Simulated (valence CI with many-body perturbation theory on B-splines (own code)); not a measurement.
# Energy levels of Fr²³⁺

Computed by configuration interaction combined with many-body perturbation theory (CI+MBPT): four valence electrons over a frozen Dirac-Fock core [Kr] 4d10 4f14, a basis of 9 s, 9 p, 8 d, 6 f, 3 g, 1 h functions for each j, with the one-electron correlation potential Σ1 (screened to all orders), the two-electron term Σ2, the three-electron term Σ3, Breit, model QED; selected single and double excitations, second order for the rest, scaled by the run's own slope (own B-spline code, finite nucleus).

No measured spectrum was set against this ion. As an estimate, levels hold to about 250 cm⁻¹ or 0.2 % of their energy and the worst to 1 %, as in measured heavy ions of charge 2 to 7. The list stops below the first excitations out of the core.

Levels 1 to 6 of 6, with energies above the lowest level, (5s^2 5p1/2^2) J=0. "Leading %" is the weight of the configuration and term that name the level; weights of strongly mixed levels are sums over their largest components and can fall short, so below about 35 % the name and the second component can differ from the true leading terms, or belong to a minority configuration. In the jj column 3d3/2^4 stands for four electrons in 3d with j = 3/2. Lifetimes count E1, E2, E3, M1 and M2 decay at the calculated energies, and are blank where another channel may lead or the interval is too uncertain; long ones can be off by a factor of two.

```csv
No.,Configuration,Term,J,E (cm⁻¹),Leading %,Lifetime,Leading jj
1,5s²5p²,³P,0,0,70,,5s^2 5p1/2^2 (99 %)
2,5s²5p²,³P,1,352360,99,1.86 μs,5s^2 5p1/2 5p3/2 (99 %)
3,5s²5p²,¹D,2,371000,63,24.6 μs,5s^2 5p1/2 5p3/2 (99 %)
4,5s²5p²,³P,2,738030,63,970 ns,5s^2 5p3/2^2 (99 %)
5,5s²5p²,¹S,0,778740,70,745 ns,5s^2 5p3/2^2 (99 %)
6,5s5p³,³P°,2,799350,44,86.4 ps,5s 5p1/2^2 5p3/2 (96 %)
```

The ionisation energy to 5s²5p ²P°1/2 of the next ion comes out as 674.91 eV (NIST: 690 ± 30 eV (theoretical)). All 6 levels together are meant to be complete up to 838710 cm⁻¹.

Run time: the calculation behind this took 61 s on one thread of Intel Xeon 6975P-C (Granite Rapids). The host was shared with other jobs, which can slow a run.
